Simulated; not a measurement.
Coulomb parameter of the 5f shell of the californium ion Cf2+ in the model configuration [Rn] 5f8 7p2, as a second difference U = [E(n + 0.25) + E(n - 0.25) - 2 E(n)] / (0.25)^2 with all orbitals relaxed. "Bare": the charge of the atom changes with n. "Screened": the 7p shell takes up the change at fixed total charge, which measures U(5f,5f) + U(7p,7p) - 2 U(5f,7p). Method: scalar-relativistic Kohn-Sham, PBEsol, spin-unpolarised, spherical densities, point nucleus; computed with a radial shooting solver on a logarithmic mesh with Libxc functionals.

| case | configuration | E - E(n) (eV) |
|---|---|---|
| start | [Rn] 5f8 7p2 | 0.000 |
| bare +0.25 | [Rn] 5f8.25 7p2 | -7.948 |
| bare -0.25 | [Rn] 5f7.75 7p2 | 8.882 |
| screened +0.25 | [Rn] 5f8.25 7p1.75 | -4.753 |
| screened -0.25 | [Rn] 5f7.75 7p2.25 | 5.148 |

U(bare) = 14.947 eV, U(screened by 7p) = 6.333 eV, against the Slater integral F0(5f,5f) = 22.758 eV with frozen orbitals.

Time and hardware: 5 timed runs behind this took 0.19 to 0.2 s of wall time each (median 0.2 s), on one thread (processor not recorded).
